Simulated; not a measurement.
Geometry optimisation, DFT PBE-D3(BJ), scalar-relativistic, plane waves, PAW.

input.yaml

```yaml
crystal:
  lattice:
    - [7.67918, 0.0, 0.0]
    - [0.0, 15.358359, 0.0]
    - [0.0, 0.0, 18.2555]
  atoms:
    - { symbol: H, position: [0.40939201, 0.0, 0.05477801] }
    - { symbol: H, position: [0.09060797, 0.0, 0.05477801] }
    - { symbol: H, position: [0.90939198, 0.0, 0.05477801] }
    - { symbol: H, position: [0.59060795, 0.0, 0.05477801] }
    - { symbol: H, position: [0.40939201, 0.25, 0.05477801] }
    - { symbol: H, position: [0.09060797, 0.25, 0.05477801] }
    - { symbol: H, position: [0.90939198, 0.25, 0.05477801] }
    - { symbol: H, position: [0.59060795, 0.25, 0.05477801] }
    - { symbol: H, position: [0.40939201, 0.50000001, 0.05477801] }
    - { symbol: H, position: [0.09060797, 0.50000001, 0.05477801] }
    - { symbol: H, position: [0.90939198, 0.50000001, 0.05477801] }
    - { symbol: H, position: [0.59060795, 0.50000001, 0.05477801] }
    - { symbol: H, position: [0.40939201, 0.75000001, 0.05477801] }
    - { symbol: H, position: [0.09060797, 0.75000001, 0.05477801] }
    - { symbol: H, position: [0.90939198, 0.75000001, 0.05477801] }
    - { symbol: H, position: [0.59060795, 0.75000001, 0.05477801] }
    - { symbol: Si, position: [0.24999999, 0.0, 0.10218838] }
    - { symbol: Si, position: [0.74999997, 0.0, 0.10218838] }
    - { symbol: Si, position: [0.24999999, 0.25, 0.10218838] }
    - { symbol: Si, position: [0.74999997, 0.25, 0.10218838] }
    - { symbol: Si, position: [0.24999999, 0.50000001, 0.10218838] }
    - { symbol: Si, position: [0.74999997, 0.50000001, 0.10218838] }
    - { symbol: Si, position: [0.24999999, 0.75000001, 0.10218838] }
    - { symbol: Si, position: [0.74999997, 0.75000001, 0.10218838] }
    - { symbol: Si, position: [0.24999999, 0.125, 0.17654953] }
    - { symbol: Si, position: [0.74999997, 0.125, 0.17654953] }
    - { symbol: Si, position: [0.24999999, 0.37500001, 0.17654953] }
    - { symbol: Si, position: [0.74999997, 0.37500001, 0.17654953] }
    - { symbol: Si, position: [0.24999999, 0.62500001, 0.17654953] }
    - { symbol: Si, position: [0.74999997, 0.62500001, 0.17654953] }
    - { symbol: Si, position: [0.24999999, 0.87500002, 0.17654953] }
    - { symbol: Si, position: [0.74999997, 0.87500002, 0.17654953] }
    - { symbol: Si, position: [0.0, 0.125, 0.25091068] }
    - { symbol: Si, position: [0.49999998, 0.125, 0.25091068] }
    - { symbol: Si, position: [0.0, 0.37500001, 0.25091068] }
    - { symbol: Si, position: [0.49999998, 0.37500001, 0.25091068] }
    - { symbol: Si, position: [0.0, 0.62500001, 0.25091068] }
    - { symbol: Si, position: [0.49999998, 0.62500001, 0.25091068] }
    - { symbol: Si, position: [0.0, 0.87500002, 0.25091068] }
    - { symbol: Si, position: [0.49999998, 0.87500002, 0.25091068] }
    - { symbol: Si, position: [0.0, 0.0, 0.32527184] }
    - { symbol: Si, position: [0.49999998, 0.0, 0.32527184] }
    - { symbol: Si, position: [0.0, 0.25, 0.32527184] }
    - { symbol: Si, position: [0.49999998, 0.25, 0.32527184] }
    - { symbol: Si, position: [0.0, 0.50000001, 0.32527184] }
    - { symbol: Si, position: [0.49999998, 0.50000001, 0.32527184] }
    - { symbol: Si, position: [0.0, 0.75000001, 0.32527184] }
    - { symbol: Si, position: [0.49999998, 0.75000001, 0.32527184] }
    - { symbol: Si, position: [0.24999999, 0.04845345, 0.39744187] }
    - { symbol: Si, position: [0.74999997, 0.04845345, 0.39744187] }
    - { symbol: Si, position: [0.24999999, 0.20154656, 0.37772178] }
    - { symbol: Si, position: [0.74999997, 0.20154656, 0.37772178] }
    - { symbol: Si, position: [0.24999999, 0.54845346, 0.39744187] }
    - { symbol: Si, position: [0.74999997, 0.54845346, 0.39744187] }
    - { symbol: Si, position: [0.24999999, 0.70154657, 0.37772178] }
    - { symbol: Si, position: [0.74999997, 0.70154657, 0.37772178] }
    - { symbol: C, position: [0.49999998, 0.62500001, 0.39032073], spin: 1.0 }
    - { symbol: H, position: [0.41666665, 0.8171822, 0.38046068] }
    - { symbol: H, position: [0.3660275, 0.62084459, 0.42099641] }
    - { symbol: H, position: [0.57302206, 0.56868511, 0.42099641] }
magnetization:
  spin_polarized: true
basis:
  ecutwfc: 420.0
kpoints:
  mp_grid: { grid: [2, 1, 1] }
hamiltonian:
  xc: pbe
  dispersion: d3bj
  pseudopotentials: { kind: paw, paw: { folder: soft_1 } }
scf:
  occupations: { method: gaussian, width: 0.02 }
  lower_state_search: "off"
relax:
  f_tol: 0.03
  max_steps: 60
  adjacent_minimum: "off"
  constraints:
    - { sites: [0, 1, 2, 3, 4, 5, 6, 7, 8, 9, 10, 11, 12, 13, 14, 15, 16, 17, 18, 19, 20, 21, 22, 23] }
output:
  write_density: true
  write_potential: true
  elf: true
  volumetric_format: npy
```

Run as:

```bash
$ dft run input.yaml --threads 4 --pin off --max-ram 10240MiB --backend cpu --events-out ev --progress --plain --runs-dir out
```

Q: Where does it end, and by what steps?

A: The run was cut off at its time limit. Limits of this set-up: coarse k mesh, thin slab, slab without dipole correction, a typed lattice constant that wasn't relaxed here. After 20 steps the energy has fallen by 9.413 eV; H59 moved furthest, 2.69 Å. Parted: Si53–H59 (1.49 → 4.43 Å), Si54–H60 (1.46 → 3.45 Å).

```json
{"step": "0", "energy less start (eV)": "0.0000", "largest force component (eV/Å)": "3.142", "accepted": "yes"}
{"step": "1", "energy less start (eV)": "-1.8694", "largest force component (eV/Å)": "2.047", "accepted": "yes"}
{"step": "2", "energy less start (eV)": "-3.0111", "largest force component (eV/Å)": "1.591", "accepted": "yes"}
{"step": "3", "energy less start (eV)": "-3.9158", "largest force component (eV/Å)": "1.943", "accepted": "yes"}
{"step": "4", "energy less start (eV)": "-4.7512", "largest force component (eV/Å)": "2.223", "accepted": "yes"}
{"step": "5", "energy less start (eV)": "-5.6950", "largest force component (eV/Å)": "2.290", "accepted": "yes"}
{"step": "6", "energy less start (eV)": "-6.5667", "largest force component (eV/Å)": "1.281", "accepted": "yes"}
{"step": "7", "energy less start (eV)": "-7.2013", "largest force component (eV/Å)": "0.954", "accepted": "yes"}
{"step": "8", "energy less start (eV)": "-7.6024", "largest force component (eV/Å)": "0.625", "accepted": "yes"}
{"step": "9", "energy less start (eV)": "-7.8459", "largest force component (eV/Å)": "0.511", "accepted": "yes"}
{"step": "10", "energy less start (eV)": "-8.0108", "largest force component (eV/Å)": "0.431", "accepted": "yes"}
{"step": "11", "energy less start (eV)": "-8.1445", "largest force component (eV/Å)": "0.425", "accepted": "yes"}
{"step": "12", "energy less start (eV)": "-8.2545", "largest force component (eV/Å)": "0.474", "accepted": "yes"}
{"step": "13", "energy less start (eV)": "-8.4461", "largest force component (eV/Å)": "0.570", "accepted": "yes"}
{"step": "14", "energy less start (eV)": "-8.6497", "largest force component (eV/Å)": "1.075", "accepted": "yes"}
{"step": "15", "energy less start (eV)": "-8.9387", "largest force component (eV/Å)": "0.772", "accepted": "yes"}
{"step": "16", "energy less start (eV)": "-8.9416", "largest force component (eV/Å)": "1.637", "accepted": "yes"}
{"step": "17", "energy less start (eV)": "-9.1175", "largest force component (eV/Å)": "0.319", "accepted": "yes"}
{"step": "18", "energy less start (eV)": "-9.2085", "largest force component (eV/Å)": "0.325", "accepted": "yes"}
{"step": "19", "energy less start (eV)": "-9.3217", "largest force component (eV/Å)": "0.220", "accepted": "yes"}
{"step": "20", "energy less start (eV)": "-9.4129", "largest force component (eV/Å)": "0.185", "accepted": "yes"}
```

```xyz
60
Lattice="7.6792 0.0000 0.0000 0.0000 15.3584 0.0000 0.0000 0.0000 18.2555" Properties=species:S:1:pos:R:3
H 3.144 0.000 1.000
H 0.696 0.000 1.000
H 6.983 0.000 1.000
H 4.535 0.000 1.000
H 3.144 3.840 1.000
H 0.696 3.840 1.000
H 6.983 3.840 1.000
H 4.535 3.840 1.000
H 3.144 7.679 1.000
H 0.696 7.679 1.000
H 6.983 7.679 1.000
H 4.535 7.679 1.000
H 3.144 11.519 1.000
H 0.696 11.519 1.000
H 6.983 11.519 1.000
H 4.535 11.519 1.000
Si 1.920 0.000 1.865
Si 5.759 0.000 1.865
Si 1.920 3.840 1.865
Si 5.759 3.840 1.865
Si 1.920 7.679 1.865
Si 5.759 7.679 1.865
Si 1.920 11.519 1.865
Si 5.759 11.519 1.865
Si 1.933 1.921 3.146
Si 5.770 1.921 3.146
Si 1.922 5.737 3.245
Si 5.763 5.747 3.254
Si 1.817 9.608 3.170
Si 5.789 9.598 3.192
Si 1.902 13.432 3.272
Si 5.875 13.444 3.251
Si 0.013 1.831 4.438
Si 3.853 1.836 4.443
Si 0.008 5.740 4.639
Si 3.836 5.713 4.623
Si -0.031 9.632 4.650
Si 3.779 9.435 4.339
Si 0.048 13.365 4.818
Si 3.906 13.543 4.505
Si 0.023 0.071 5.974
Si 3.872 0.059 5.960
Si 0.019 3.733 5.915
Si 3.853 3.731 5.920
Si 0.116 7.691 5.948
Si 3.728 7.675 5.887
Si 0.016 11.360 6.384
Si 4.054 11.429 5.455
Si 1.949 0.448 7.311
Si 5.781 0.459 7.320
Si 1.940 2.661 6.665
Si 5.776 2.670 6.666
Si 1.953 7.998 7.422
Si 5.742 8.322 6.778
Si 2.262 10.322 7.363
Si 5.435 10.611 7.138
C 3.885 10.738 8.388
H 2.717 11.616 6.287
H 3.842 11.762 8.797
H 3.986 10.016 9.211
```

The run took 23 min on 4 threads of Arm Neoverse V1, with other jobs on the host, peak memory 5.4 GiB.
